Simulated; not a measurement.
Results of a calculation; reference values are marked as such.
The hassium ion Hs16+, 92 electrons, occupied as [Rn] 5f6 (the NIST ground configuration). Code: a radial shooting solver on a logarithmic mesh with Libxc functionals. Model: non-relativistic Kohn-Sham, PBE, spin-polarised, spherical densities, point nucleus; open shells are filled with parallel spins first (spin-orbit coupling, left out, can overturn this in heavy ions); relativity is left out, which matters for an element this heavy.

Radial electron density D(r) = 4 pi r^2 rho(r):

| r (bohr) | D(r) (e/bohr) | spin D(r) |
|---|---|---|
| 0.0005383 | 2.964 | -0.00000282 |
| 0.0007122 | 4.998 | -0.00000475 |
| 0.0009424 | 8.325 | -0.00000792 |
| 0.001257 | 13.84 | -0.0000132 |
| 0.001663 | 22.19 | -0.0000211 |
| 0.0022 | 34.60 | -0.0000330 |
| 0.002935 | 52.55 | -0.0000503 |
| 0.003883 | 75.07 | -0.0000727 |
| 0.005138 | 100.6 | -0.000100 |
| 0.006853 | 124.8 | -0.000134 |
| 0.009067 | 139.2 | -0.000181 |
| 0.012 | 140.2 | -0.000273 |
| 0.016 | 133.4 | -0.000491 |
| 0.02117 | 137.7 | -0.000873 |
| 0.02801 | 166.4 | -0.000837 |
| 0.03736 | 201.5 | 0.00464 |
| 0.04943 | 202.8 | 0.0407 |
| 0.06541 | 183.3 | 0.206 |
| 0.08724 | 196.6 | 0.788 |
| 0.1154 | 205.6 | 2.10 |
| 0.1527 | 161.4 | 3.71 |
| 0.2037 | 155.9 | 3.53 |
| 0.2695 | 154.7 | 0.764 |
| 0.3566 | 84.11 | 0.801 |
| 0.4756 | 62.37 | 7.60 |
| 0.6293 | 55.22 | 11.7 |
| 0.8327 | 27.63 | 7.24 |
| 1.111 | 15.19 | 1.81 |
| 1.469 | 5.114 | 0.117 |
| 1.944 | 0.5056 | -0.00801 |
| 2.593 | 0.008860 | -0.000352 |

D(r) has 5 maxima, at r = 0.0106, 0.0431, 0.106, 0.237, 0.528 bohr, and minima at 0.0175, 0.0692, 0.178, 0.446 bohr, inside which lie 1.88, 11.38, 31.28, 62.29 electrons.

Timing: the run behind this took 0.24 s on one thread (processor not recorded).
